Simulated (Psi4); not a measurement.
H3Cl3GaN, triplet, at the geometry of the source list (a higher spin typed on purpose: for a closed-shell molecule this is an excited state); TPSS/STO-3G in Psi4.

Psi4 was given this input:
```
memory 2 GB

molecule mol {
0 3
Ga   -0.056300    0.790500    0.857700
Cl    1.994000    1.232700    0.965500
Cl   -0.883500   -0.455100    2.332400
Cl   -1.319600    2.162100   -0.108500
N     0.053600   -0.753500   -0.817500
H    -0.632400   -0.540400   -1.539100
H    -0.136500   -1.684600   -0.452000
H     0.980700   -0.751700   -1.238500
}

set {
  basis sto-3g
  reference uks
}

energy('tpss')
print_variables()
```

### Question
Write the output that Psi4 gives for this input, abridged.

### Answer

```
   => Loading Basis Set <=

    Name: STO-3G
    Role: ORBITAL
    Keyword: BASIS

         ---------------------------------------------------------
                                   SCF
               by Justin Turney, Rob Parrish, Andy Simmonett
                          and Daniel G. A. Smith
                              UKS Reference
         ---------------------------------------------------------

  ==> Geometry <==

    Molecular point group: c1
    Full point group: C1

    Geometry (in Angstrom), charge = 0, multiplicity = 3:

       Center              X                  Y                   Z               Mass
    ------------   -----------------  -----------------  -----------------  -----------------
         GA          -0.002708123850     0.037417706033     0.040630858143    68.925573500000
         CL           2.047591876150     0.479617706033     0.148430858143    34.968852682000
         CL          -0.829908123850    -1.208182293967     1.515330858143    34.968852682000
         CL          -1.266008123850     1.409017706033    -0.925569141857    34.968852682000
         N            0.107191876150    -1.506582293967    -1.634569141857    14.003074004430
         H           -0.578808123850    -1.293482293967    -2.356169141857     1.007825032230
         H           -0.082908123850    -2.437682293967    -1.269069141857     1.007825032230
         H            1.034291876150    -1.504782293967    -2.055569141857     1.007825032230

  Running in c1 symmetry.

  Rotational constants: A =      0.05107  B =      0.05107  C =      0.03687 [cm^-1]
  Rotational constants: A =   1531.14629  B =   1531.06353  C =   1105.22689 [MHz]
  Nuclear repulsion =  684.906300837019330

  Charge       = 0
  Multiplicity = 3
  Electrons    = 92
  Nalpha       = 47
  Nbeta        = 45

  ==> Algorithm <==

  SCF Algorithm Type is DF.
  DIIS enabled.
  MOM disabled.
  Fractional occupation disabled.
  Guess Type is SAD.
  Energy threshold   = 1.00e-06
  Density threshold  = 1.00e-06
  Integral threshold = 1.00e-12

  ==> Primary Basis <==

  Basis Set: STO-3G
    Blend: STO-3G
    Number of shells: 29
    Number of basis functions: 53
    Number of Cartesian functions: 54
    Spherical Harmonics?: true
    Max angular momentum: 2

  ==> DFT Potential <==

   => LibXC <=

    Version 7.1.2
    S. Lehtola, C. Steigemann, M. J. T. Oliveira, and M. A. L. Marques,  SoftwareX 7, 1–5 (2018) (10.1016/j.softx.2017.11.002)

   => Composite Functional: TPSS <=

[...]
   @DF-UKS iter  89: -3323.76837915986289   -1.11933e-03   4.15586e-04 ADIIS/DIIS
   @DF-UKS iter  90: -3323.76802955157109    3.49608e-04   4.47753e-04 ADIIS/DIIS
   @DF-UKS iter  91: -3323.75117371466149    1.68558e-02   1.62252e-03 ADIIS/DIIS
   @DF-UKS iter  92: -3323.76917382192551   -1.80001e-02   3.37537e-04 ADIIS/DIIS
   @DF-UKS iter  93: -3323.76930377197687   -1.29950e-04   3.19067e-04 ADIIS/DIIS
   @DF-UKS iter  94: -3323.75932699227133    9.97678e-03   1.05633e-03 ADIIS/DIIS
   @DF-UKS iter  95: -3323.76988389336020   -1.05569e-02   2.34732e-04 ADIIS/DIIS
   @DF-UKS iter  96: -3323.76976820428990    1.15689e-04   3.12350e-04 ADIIS/DIIS
   @DF-UKS iter  97: -3323.76971832302661    4.98813e-05   3.23616e-04 ADIIS/DIIS
   @DF-UKS iter  98: -3323.76956467543368    1.53648e-04   3.11936e-04 ADIIS/DIIS
   @DF-UKS iter  99: -3323.76385760615040    5.70707e-03   8.02931e-04 ADIIS/DIIS
   @DF-UKS iter 100: -3323.76873809969311   -4.88049e-03   3.84189e-04 ADIIS/DIIS

PsiException: Could not converge SCF iterations in 100 iterations.

  Failed to converge.

Traceback (most recent call last):
  File "psi4", line 375, in <module>
  File "<string>", line 29, in <module>
  File "site-packages/psi4/driver/driver.py", line 533, in energy
  File "site-packages/psi4/driver/procrouting/proc.py", line 2760, in run_scf
  File "site-packages/psi4/driver/procrouting/proc.py", line 2047, in scf_helper
  File "site-packages/psi4/driver/procrouting/scf_proc/scf_iterator.py", line 93, in scf_compute_energy
  File "site-packages/psi4/driver/procrouting/scf_proc/scf_iterator.py", line 86, in scf_compute_energy
  File "site-packages/psi4/driver/procrouting/scf_proc/scf_iterator.py", line 609, in scf_iterate

psi4.driver.p4util.exceptions.SCFConvergenceError: Could not converge SCF iterations in 100 iterations.

Printing out the relevant lines from the Psithon --> Python processed input file:
    H     0.980700   -0.751700   -1.238500
    ""","mol")
    core.IO.set_default_namespace("mol")
    core.set_global_option("BASIS", "sto-3g")
    core.set_global_option("REFERENCE", "uks")
--> energy('tpss')
    print_variables()

!-------------------------------------------------------!
!                                                       !
!  Could not converge SCF iterations in 100 iterations. !
!                                                       !
!-------------------------------------------------------!
```

Convergence was not reached.
